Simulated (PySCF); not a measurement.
Isomers of C5H8F3PS.

All values: PBE0/pcSseg-1 (PySCF) at GFN2-xTB geometries, gas phase, one conformer each.

Question: Rank by the highest Hirshfeld charge on any atom, highest value first.
A. `[CH3:1][S:2][CH2:3][P:4]([CH3:5])[C:6]([F:7])=[C:8]([F:9])[F:10]` with C1–S2–C3–P4 174°, S2–C3–P4–C5 52°, C3–P4–C6–F7 128°
B. `[CH3:1][P@:2](=[S:3])([CH:4]1[CH2:5][CH2:6]1)[C:7]([F:8])([F:9])[F:10]` with C1–P2–C4–C5 -15°
C. `[F:1][C:2]([F:3])([F:4])[P:5]1[CH2:6][CH2:7][S:8][CH2:9][CH2:10]1` with C2–P5–C6–C7 163°, P5–C6–C7–S8 -72°, C6–C7–S8–C9 62°, C7–S8–C9–C10 -62°
D. `[CH3:1][C@H:2]1[CH2:3][P@:4](=[S:5])([C:6]([F:7])([F:8])[F:9])[CH2:10]1` with C1–C2–C3–P4 133°, C2–C3–P4–S5 -138°, C3–P4–C10–C2 10°, C1–C2–C10–P4 -133°

Answer: B (+0.317 e), D (+0.300 e), C (+0.210 e), A (+0.154 e).

Question: Rank by dipole moment, highest first.
A. `[CH3:1][P@:2](=[S:3])([CH:4]1[CH2:5][CH2:6]1)[C:7]([F:8])([F:9])[F:10]` with C1–P2–C4–C5 -15°
B. `[CH3:1][S:2][CH2:3][P:4]([CH3:5])[C:6]([F:7])=[C:8]([F:9])[F:10]` with C1–S2–C3–P4 174°, S2–C3–P4–C5 52°, C3–P4–C6–F7 128°
C. `[F:1][C:2]([F:3])([F:4])[P:5]1[CH2:6][CH2:7][S:8][CH2:9][CH2:10]1` with C2–P5–C6–C7 163°, P5–C6–C7–S8 -72°, C6–C7–S8–C9 62°, C7–S8–C9–C10 -62°
D. `[CH3:1]/[CH:2]=[CH:3]/[P@@:4]([CH3:5])(=[S:6])[C:7]([F:8])([F:9])[F:10]` with C2–C3–P4–C5 -134°
E. `[CH3:1][CH2:2][CH2:3][P@H:4](=[S:5])[C:6]([F:7])=[C:8]([F:9])[F:10]` with C1–C2–C3–P4 -61°, C2–C3–P4–S5 -48°, C3–P4–C6–F7 43°

Answer: A (4.69 D), D (4.49 D), E (3.91 D), B (2.73 D), C (1.49 D).

Question: Rank by LUMO energy, lowest first.
A. `[CH3:1][P@:2](=[S:3])([CH:4]1[CH2:5][CH2:6]1)[C:7]([F:8])([F:9])[F:10]` with C1–P2–C4–C5 -15°
B. `[CH3:1][CH2:2][CH2:3][P@H:4](=[S:5])[C:6]([F:7])=[C:8]([F:9])[F:10]` with C1–C2–C3–P4 -61°, C2–C3–P4–S5 -48°, C3–P4–C6–F7 43°
C. `[CH3:1][C@H:2]1[CH2:3][P@:4](=[S:5])([C:6]([F:7])([F:8])[F:9])[CH2:10]1` with C1–C2–C3–P4 133°, C2–C3–P4–S5 -138°, C3–P4–C10–C2 10°, C1–C2–C10–P4 -133°
D. `[CH3:1]/[CH:2]=[CH:3]/[P@@:4]([CH3:5])(=[S:6])[C:7]([F:8])([F:9])[F:10]` with C2–C3–P4–C5 -134°
E. `[CH3:1][S:2][CH2:3][P:4]([CH3:5])[C:6]([F:7])=[C:8]([F:9])[F:10]` with C1–S2–C3–P4 174°, S2–C3–P4–C5 52°, C3–P4–C6–F7 128°

Answer: D (-0.98 eV), B (-0.65 eV), E (-0.12 eV), C (0.17 eV), A (0.38 eV).

All values together:

```json
{"SMILES": "CCC[P@H](=S)C(F)=C(F)F", "μ (D)": "3.91", "HOMO (eV)": "-6.92", "LUMO (eV)": "-0.65", "lowest IAO charge (e)": "-0.568 (S)", "highest IAO charge (e)": "+0.945 (P)", "lowest Hirshfeld charge (e)": "-0.293 (S)", "highest Hirshfeld charge (e)": "+0.306 (P)"}
{"SMILES": "C[C@H]1C[P@](=S)(C(F)(F)F)C1", "μ (D)": "4.61", "HOMO (eV)": "-7.09", "LUMO (eV)": "0.17", "lowest IAO charge (e)": "-0.519 (S)", "highest IAO charge (e)": "+0.996 (P)", "lowest Hirshfeld charge (e)": "-0.285 (S)", "highest Hirshfeld charge (e)": "+0.300 (P)"}
{"SMILES": "FC(F)(F)P1CCSCC1", "μ (D)": "1.49", "HOMO (eV)": "-6.73", "LUMO (eV)": "0.07", "lowest IAO charge (e)": "-0.446 (C)", "highest IAO charge (e)": "+0.628 (C)", "lowest Hirshfeld charge (e)": "-0.124 (C)", "highest Hirshfeld charge (e)": "+0.210 (C)"}
{"SMILES": "CSCP(C)C(F)=C(F)F", "μ (D)": "2.73", "HOMO (eV)": "-6.51", "LUMO (eV)": "-0.12", "lowest IAO charge (e)": "-0.610 (C)", "highest IAO charge (e)": "+0.536 (P)", "lowest Hirshfeld charge (e)": "-0.169 (C)", "highest Hirshfeld charge (e)": "+0.154 (P)"}
{"SMILES": "C[P@](=S)(C1CC1)C(F)(F)F", "μ (D)": "4.69", "HOMO (eV)": "-6.88", "LUMO (eV)": "0.38", "lowest IAO charge (e)": "-0.659 (C)", "highest IAO charge (e)": "+1.053 (P)", "lowest Hirshfeld charge (e)": "-0.305 (S)", "highest Hirshfeld charge (e)": "+0.317 (P)"}
{"SMILES": "C/C=C/[P@@](C)(=S)C(F)(F)F", "μ (D)": "4.49", "HOMO (eV)": "-6.96", "LUMO (eV)": "-0.98", "lowest IAO charge (e)": "-0.658 (C)", "highest IAO charge (e)": "+1.052 (P)", "lowest Hirshfeld charge (e)": "-0.288 (S)", "highest Hirshfeld charge (e)": "+0.311 (P)"}
```

Conformers: `[CH3:1][CH2:2][CH2:3][P@H:4](=[S:5])[C:6]([F:7])=[C:8]([F:9])[F:10]` with C1–C2–C3–P4 -61°, C2–C3–P4–S5 -48°, C3–P4–C6–F7 43°; `[CH3:1][C@H:2]1[CH2:3][P@:4](=[S:5])([C:6]([F:7])([F:8])[F:9])[CH2:10]1` with C1–C2–C3–P4 133°, C2–C3–P4–S5 -138°, C3–P4–C10–C2 10°, C1–C2–C10–P4 -133°; `[F:1][C:2]([F:3])([F:4])[P:5]1[CH2:6][CH2:7][S:8][CH2:9][CH2:10]1` with C2–P5–C6–C7 163°, P5–C6–C7–S8 -72°, C6–C7–S8–C9 62°, C7–S8–C9–C10 -62°; `[CH3:1][S:2][CH2:3][P:4]([CH3:5])[C:6]([F:7])=[C:8]([F:9])[F:10]` with C1–S2–C3–P4 174°, S2–C3–P4–C5 52°, C3–P4–C6–F7 128°; `[CH3:1][P@:2](=[S:3])([CH:4]1[CH2:5][CH2:6]1)[C:7]([F:8])([F:9])[F:10]` with C1–P2–C4–C5 -15°; `[CH3:1]/[CH:2]=[CH:3]/[P@@:4]([CH3:5])(=[S:6])[C:7]([F:8])([F:9])[F:10]` with C2–C3–P4–C5 -134°.

Time and hardware: 6 timed runs behind this (PBE0/pcSseg-1 NMR shielding; inputs of 18 atoms) needed 49 s to 2.8 min of wall time each (median 69 s), on one thread of Arm Neoverse V1 (where recorded). Some hosts were shared, so the times are rough.
